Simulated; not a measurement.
Reactions of `C[CH2][Mg][CH2]C`.

Gas-phase electronic energies from the program, PBE0-D4/def2-TZVP geometries. CBS: MP2 limit from def2 TZ/QZ plus the TZ coupled-cluster correction, frozen cores. DFT in def2-TZVPP. def2 core potentials past Kr. For As, In, Mg, Sn outer-core shells are correlated without core-valence functions, which leaves a few kJ/mol of doubt a bond. Scalar relativity is left out up to krypton. One conformer a species, not always the lowest.

| reaction | CCSD(T)/CBS(def2) (eV) |
| --- | --- |
| `C[CH2][Mg][CH2]C` + `OB(O)O[SiH3]` → `C[CH2][Mg][OH]` + `CCB(O)O[SiH3]` | -0.39 |
| `C[CH2][Mg][CH2]C` + `[NH2][Sn][SH]` → `C[S][Sn][NH2]` + `C[CH2][Mg][CH3]` | -0.04 |
| `C[CH2][Mg][CH2]C` + `CNB[SiH3]` → `CN(C)B[SiH3]` + `C[CH2][Mg][CH3]` | 0.00 |
| `C[CH2][Mg][CH2]C` + `C=C=COC` → `C[CH2][Mg][O]C` + `C=C=CCC` | ? |
| `C[CH2][Mg][CH2]C` + `C[Si](N)(O)F` → `CO[Si](C)(N)F` + `C[CH2][Mg][CH3]` | ? |
| `C[CH2][Mg][CH2]C` + `N[AsH2]` → `CC[AsH]N` + `C[CH2][MgH]` | ? |
| `C[CH2][Mg][CH2]C` + `CC(C)=CF` → `C[CH2][Mg][F]` + `CCC=C(C)C` | -2.72 |
| `C[CH2][Mg][CH2]C` + `OBS[SiH3]` → `C[CH2][Mg][OH]` + `CCBS[SiH3]` | -0.44 |
| `C[CH2][Mg][CH2]C` + `[NH2][InH][OH]` → `[CH3][In]([NH2])[OH]` + `C[CH2][Mg][CH3]` | -0.57 |
| `C[CH2][Mg][CH2]C` + `[OH][In]([F])[F]` → `CC[O][In]([F])[F]` + `C[CH2][MgH]` | 0.55 |

Q: Fill in the missing values. (An estimate is asked.)

A: The calculation gave: `C[CH2][Mg][CH2]C` + `C=C=COC` → `C[CH2][Mg][O]C` + `C=C=CCC`: -1.99 eV; `C[CH2][Mg][CH2]C` + `C[Si](N)(O)F` → `CO[Si](C)(N)F` + `C[CH2][Mg][CH3]`: +0.33 eV; `C[CH2][Mg][CH2]C` + `N[AsH2]` → `CC[AsH]N` + `C[CH2][MgH]`: -0.11 eV.

Largest T1 diagnostic: 0.018, for `[OH][In]([F])[F]`.

Wall-clock times of runs on species here (5 to 18 atoms): PBE0-D4/def2-TZVPP single point (26 runs), 1.2 to 22 s each on 2 to 4 threads, plus one NVIDIA H100 GPU for 4 of the runs; PBE0-D4/def2-TZVP vibrational analysis (19 runs), 32 s to 3.6 min each on 2 to 4 threads, plus one NVIDIA H100 GPU for one of the runs. They ran on various AMD EPYC, Arm Neoverse and Intel Xeon processors (where recorded). Some hosts and some GPUs were shared, so the times are rough. The program was a development build.
